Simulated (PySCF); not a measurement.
Isomers of C4H12NPSi2.

All values: PBE0/pcSseg-1 (PySCF) at GFN2-xTB geometries, gas phase, one conformer each.

Task: Rank by dipole moment, highest first.
A. `[CH:1]#[C:2][CH2:3][NH:4][SiH2:5][PH:6][SiH2:7][CH3:8]` with C2–C3–N4–Si5 81°, C3–N4–Si5–P6 -174°, N4–Si5–P6–Si7 -171°, Si5–P6–Si7–C8 165°
B. `[NH2:1][Si@@H:2]([PH2:3])[C@H:4]1[CH2:5][CH:6]=[CH:7][SiH2:8]1` with H–N1–Si2–P3 -173° and 46°, N1–Si2–P3–H -85° and -178°, N1–Si2–C4–C5 -67°, Si2–C4–C5–C6 140°, C4–C5–C6–C7 -9°, C6–C7–Si8–C4 6°, Si2–C4–Si8–C7 -135°
C. `[CH2:1]=[CH:2]/[CH:3]=[CH:4]/[N:5]([SiH3:6])[SiH2:7][PH2:8]` with C1–C2–C3–C4 179°, C3–C4–N5–Si6 -165°, C4–N5–Si7–P8 44°, N5–Si7–P8–H 37° and 130°
D. `[CH:1]#[C:2][Si@@:3]([NH2:4])([PH2:5])[CH2:6][CH2:7][SiH3:8]` with C2–Si3–N4–H -63° and 79°, C2–Si3–P5–H 56° and -37°, C2–Si3–C6–C7 -151°, Si3–C6–C7–Si8 -70°
E. `[PH2:1][SiH2:2][NH:3][C@@H:4]1[CH:5]=[CH:6][CH2:7][SiH2:8]1` with H–P1–Si2–N3 82° and 175°, P1–Si2–N3–C4 175°, Si2–N3–C4–C5 -87°
F. `[CH3:1][C:2]#[C:3][Si@H:4]([PH2:5])[CH2:6][NH:7][SiH3:8]` with C3–Si4–P5–H 46° and -47°, C3–Si4–C6–N7 -178°, Si4–C6–N7–Si8 150°

Result: F (2.83 D), C (2.24 D), D (1.96 D), E (1.28 D), B (0.84 D), A (0.65 D).

Task: Rank by the lowest IAO charge on any atom, lowest value first.
A. `[CH:1]#[C:2][CH2:3][NH:4][SiH2:5][PH:6][SiH2:7][CH3:8]` with C2–C3–N4–Si5 81°, C3–N4–Si5–P6 -174°, N4–Si5–P6–Si7 -171°, Si5–P6–Si7–C8 165°
B. `[CH2:1]=[CH:2][N:3]1[CH2:4][SiH2:5][Si@H:6]([PH2:7])[CH2:8]1` with C1–C2–N3–C4 149°, Si5–Si6–P7–H 69° and -24°, C2–N3–C4–Si5 -86°, N3–C4–Si5–Si6 -29°, C4–Si5–Si6–P7 116°, Si5–Si6–C8–N3 27°
C. `[CH3:1][C:2]#[C:3][CH2:4][SiH2:5][NH:6][SiH2:7][PH2:8]` with C3–C4–Si5–N6 48°, C4–Si5–N6–Si7 180°, Si5–N6–Si7–P8 -177°, N6–Si7–P8–H 81° and 174°
D. `[H]/[N:1]=[CH:2]\[CH:3]1[CH2:4][SiH2:5][PH:6][SiH2:7][CH2:8]1` with N1–C2–C3–C4 -119°, C2–C3–C4–Si5 168°, C3–C4–Si5–P6 56°, C4–Si5–P6–Si7 -36°, Si5–P6–Si7–C8 36°
E. `[PH2:1][SiH2:2][NH:3][C@@H:4]1[CH:5]=[CH:6][CH2:7][SiH2:8]1` with H–P1–Si2–N3 82° and 175°, P1–Si2–N3–C4 175°, Si2–N3–C4–C5 -87°
F. `[CH2:1]=[C:2](/[CH:3]=[N:4]/[SiH2:5][PH2:6])[CH2:7][SiH3:8]` with C1–C2–C3–N4 179°, C3–N4–Si5–P6 107°, N4–Si5–P6–H 73° and 166°, C1–C2–C7–Si8 -100°

Result: C (-0.943 e), A (-0.704 e), E (-0.667 e), F (-0.561 e), D (-0.536 e), B (-0.433 e).

Task: Rank by the highest IAO charge on any atom, lowest value first.
A. `[CH3:1][C:2]#[C:3][CH2:4][SiH2:5][NH:6][SiH2:7][PH2:8]` with C3–C4–Si5–N6 48°, C4–Si5–N6–Si7 180°, Si5–N6–Si7–P8 -177°, N6–Si7–P8–H 81° and 174°
B. `[NH2:1][Si@@H:2]([PH2:3])[C@H:4]1[CH2:5][CH:6]=[CH:7][SiH2:8]1` with H–N1–Si2–P3 -173° and 46°, N1–Si2–P3–H -85° and -178°, N1–Si2–C4–C5 -67°, Si2–C4–C5–C6 140°, C4–C5–C6–C7 -9°, C6–C7–Si8–C4 6°, Si2–C4–Si8–C7 -135°
C. `[CH:1]#[C:2][Si@@:3]([NH2:4])([PH2:5])[CH2:6][CH2:7][SiH3:8]` with C2–Si3–N4–H -63° and 79°, C2–Si3–P5–H 56° and -37°, C2–Si3–C6–C7 -151°, Si3–C6–C7–Si8 -70°
D. `[H]/[N:1]=[CH:2]\[CH:3]1[CH2:4][SiH2:5][PH:6][SiH2:7][CH2:8]1` with N1–C2–C3–C4 -119°, C2–C3–C4–Si5 168°, C3–C4–Si5–P6 56°, C4–Si5–P6–Si7 -36°, Si5–P6–Si7–C8 36°
E. `[CH2:1]=[C:2](/[CH:3]=[N:4]/[SiH2:5][PH2:6])[CH2:7][SiH3:8]` with C1–C2–C3–N4 179°, C3–N4–Si5–P6 107°, N4–Si5–P6–H 73° and 166°, C1–C2–C7–Si8 -100°
F. `[CH2:1]=[CH:2]/[CH:3]=[CH:4]/[N:5]([SiH3:6])[SiH2:7][PH2:8]` with C1–C2–C3–C4 179°, C3–C4–N5–Si6 -165°, C4–N5–Si7–P8 44°, N5–Si7–P8–H 37° and 130°

Result: D (+0.572 e), E (+0.729 e), F (+0.749 e), B (+0.869 e), A (+0.922 e), C (+1.000 e).

All values together:

```json
{"SMILES": "CC#C[Si@](N)(P)[SiH2]C", "μ (D)": "2.25", "HOMO (eV)": "-6.91", "LUMO (eV)": "-0.39", "lowest IAO charge (e)": "-0.834 (N)", "highest IAO charge (e)": "+0.740 (Si)", "lowest Hirshfeld charge (e)": "-0.320 (N)", "highest Hirshfeld charge (e)": "+0.284 (Si)"}
{"SMILES": "C#C[Si@@](N)(P)CC[SiH3]", "μ (D)": "1.96", "HOMO (eV)": "-7.27", "LUMO (eV)": "-0.10", "lowest IAO charge (e)": "-0.833 (N)", "highest IAO charge (e)": "+1.000 (Si)", "lowest Hirshfeld charge (e)": "-0.305 (N)", "highest Hirshfeld charge (e)": "+0.384 (Si)"}
{"SMILES": "NCC[SiH2]C#C[SiH2]P", "μ (D)": "0.80", "HOMO (eV)": "-6.79", "LUMO (eV)": "-0.68", "lowest IAO charge (e)": "-0.567 (N)", "highest IAO charge (e)": "+0.770 (Si)", "lowest Hirshfeld charge (e)": "-0.242 (N)", "highest Hirshfeld charge (e)": "+0.362 (Si)"}
{"SMILES": "[H]/N=C\\C1C[SiH2]P[SiH2]C1", "μ (D)": "0.79", "HOMO (eV)": "-6.99", "LUMO (eV)": "-0.20", "lowest IAO charge (e)": "-0.536 (C)", "highest IAO charge (e)": "+0.572 (Si)", "lowest Hirshfeld charge (e)": "-0.239 (N)", "highest Hirshfeld charge (e)": "+0.285 (Si)"}
{"SMILES": "C#CCN[SiH2]P[SiH2]C", "μ (D)": "0.65", "HOMO (eV)": "-7.10", "LUMO (eV)": "0.15", "lowest IAO charge (e)": "-0.704 (C)", "highest IAO charge (e)": "+0.723 (Si)", "lowest Hirshfeld charge (e)": "-0.242 (N)", "highest Hirshfeld charge (e)": "+0.304 (Si)"}
{"SMILES": "C=C(/C=N/[SiH2]P)C[SiH3]", "μ (D)": "1.68", "HOMO (eV)": "-7.09", "LUMO (eV)": "-1.73", "lowest IAO charge (e)": "-0.561 (N)", "highest IAO charge (e)": "+0.729 (Si)", "lowest Hirshfeld charge (e)": "-0.222 (N)", "highest Hirshfeld charge (e)": "+0.311 (Si)"}
{"SMILES": "C=CN1C[SiH2][Si@H](P)C1", "μ (D)": "1.86", "HOMO (eV)": "-5.59", "LUMO (eV)": "-0.26", "lowest IAO charge (e)": "-0.433 (C)", "highest IAO charge (e)": "+0.398 (Si)", "lowest Hirshfeld charge (e)": "-0.162 (C)", "highest Hirshfeld charge (e)": "+0.223 (Si)"}
{"SMILES": "P[SiH2]N[C@@H]1C=CC[SiH2]1", "μ (D)": "1.28", "HOMO (eV)": "-6.56", "LUMO (eV)": "0.18", "lowest IAO charge (e)": "-0.667 (N)", "highest IAO charge (e)": "+0.741 (Si)", "lowest Hirshfeld charge (e)": "-0.245 (N)", "highest Hirshfeld charge (e)": "+0.348 (Si)"}
{"SMILES": "C=C/C=C/N([SiH3])[SiH2]P", "μ (D)": "2.24", "HOMO (eV)": "-5.86", "LUMO (eV)": "-0.56", "lowest IAO charge (e)": "-0.703 (N)", "highest IAO charge (e)": "+0.749 (Si)", "lowest Hirshfeld charge (e)": "-0.234 (N)", "highest Hirshfeld charge (e)": "+0.363 (Si)"}
{"SMILES": "CC#C[Si@H](P)CN[SiH3]", "μ (D)": "2.83", "HOMO (eV)": "-6.55", "LUMO (eV)": "-0.04", "lowest IAO charge (e)": "-0.674 (N)", "highest IAO charge (e)": "+0.754 (Si)", "lowest Hirshfeld charge (e)": "-0.244 (N)", "highest Hirshfeld charge (e)": "+0.344 (Si)"}
{"SMILES": "N[Si@@H](P)[C@H]1CC=C[SiH2]1", "μ (D)": "0.84", "HOMO (eV)": "-7.15", "LUMO (eV)": "0.00", "lowest IAO charge (e)": "-0.845 (N)", "highest IAO charge (e)": "+0.869 (Si)", "lowest Hirshfeld charge (e)": "-0.315 (N)", "highest Hirshfeld charge (e)": "+0.329 (Si)"}
{"SMILES": "CC#CC[SiH2]N[SiH2]P", "μ (D)": "0.55", "HOMO (eV)": "-7.04", "LUMO (eV)": "0.01", "lowest IAO charge (e)": "-0.943 (N)", "highest IAO charge (e)": "+0.922 (Si)", "lowest Hirshfeld charge (e)": "-0.335 (N)", "highest Hirshfeld charge (e)": "+0.383 (Si)"}
```

Conformers: `[CH3:1][C:2]#[C:3][Si@:4]([NH2:5])([PH2:6])[SiH2:7][CH3:8]` with C3–Si4–N5–H 63° and -76°, C3–Si4–P6–H -64° and -157°, C3–Si4–Si7–C8 -84°; `[CH:1]#[C:2][Si@@:3]([NH2:4])([PH2:5])[CH2:6][CH2:7][SiH3:8]` with C2–Si3–N4–H -63° and 79°, C2–Si3–P5–H 56° and -37°, C2–Si3–C6–C7 -151°, Si3–C6–C7–Si8 -70°; `[NH2:1][CH2:2][CH2:3][SiH2:4][C:5]#[C:6][SiH2:7][PH2:8]` with H–N1–C2–C3 -59° and 59°, N1–C2–C3–Si4 179°, C2–C3–Si4–C5 -178°, C6–Si7–P8–H -44° and 49°; `[H]/[N:1]=[CH:2]\[CH:3]1[CH2:4][SiH2:5][PH:6][SiH2:7][CH2:8]1` with N1–C2–C3–C4 -119°, C2–C3–C4–Si5 168°, C3–C4–Si5–P6 56°, C4–Si5–P6–Si7 -36°, Si5–P6–Si7–C8 36°; `[CH:1]#[C:2][CH2:3][NH:4][SiH2:5][PH:6][SiH2:7][CH3:8]` with C2–C3–N4–Si5 81°, C3–N4–Si5–P6 -174°, N4–Si5–P6–Si7 -171°, Si5–P6–Si7–C8 165°; `[CH2:1]=[C:2](/[CH:3]=[N:4]/[SiH2:5][PH2:6])[CH2:7][SiH3:8]` with C1–C2–C3–N4 179°, C3–N4–Si5–P6 107°, N4–Si5–P6–H 73° and 166°, C1–C2–C7–Si8 -100°; `[CH2:1]=[CH:2][N:3]1[CH2:4][SiH2:5][Si@H:6]([PH2:7])[CH2:8]1` with C1–C2–N3–C4 149°, Si5–Si6–P7–H 69° and -24°, C2–N3–C4–Si5 -86°, N3–C4–Si5–Si6 -29°, C4–Si5–Si6–P7 116°, Si5–Si6–C8–N3 27°; `[PH2:1][SiH2:2][NH:3][C@@H:4]1[CH:5]=[CH:6][CH2:7][SiH2:8]1` with H–P1–Si2–N3 82° and 175°, P1–Si2–N3–C4 175°, Si2–N3–C4–C5 -87°; `[CH2:1]=[CH:2]/[CH:3]=[CH:4]/[N:5]([SiH3:6])[SiH2:7][PH2:8]` with C1–C2–C3–C4 179°, C3–C4–N5–Si6 -165°, C4–N5–Si7–P8 44°, N5–Si7–P8–H 37° and 130°; `[CH3:1][C:2]#[C:3][Si@H:4]([PH2:5])[CH2:6][NH:7][SiH3:8]` with C3–Si4–P5–H 46° and -47°, C3–Si4–C6–N7 -178°, Si4–C6–N7–Si8 150°; `[NH2:1][Si@@H:2]([PH2:3])[C@H:4]1[CH2:5][CH:6]=[CH:7][SiH2:8]1` with H–N1–Si2–P3 -173° and 46°, N1–Si2–P3–H -85° and -178°, N1–Si2–C4–C5 -67°, Si2–C4–C5–C6 140°, C4–C5–C6–C7 -9°, C6–C7–Si8–C4 6°, Si2–C4–Si8–C7 -135°; `[CH3:1][C:2]#[C:3][CH2:4][SiH2:5][NH:6][SiH2:7][PH2:8]` with C3–C4–Si5–N6 48°, C4–Si5–N6–Si7 180°, Si5–N6–Si7–P8 -177°, N6–Si7–P8–H 81° and 174°.

Time and hardware: 12 timed runs behind this (PBE0/pcSseg-1 NMR shielding; inputs of 20 atoms) took 41 s to 1.7 min of wall time each (median 78 s), on one thread of Arm Neoverse N1 or Arm Neoverse V1. The hosts were shared with other jobs.
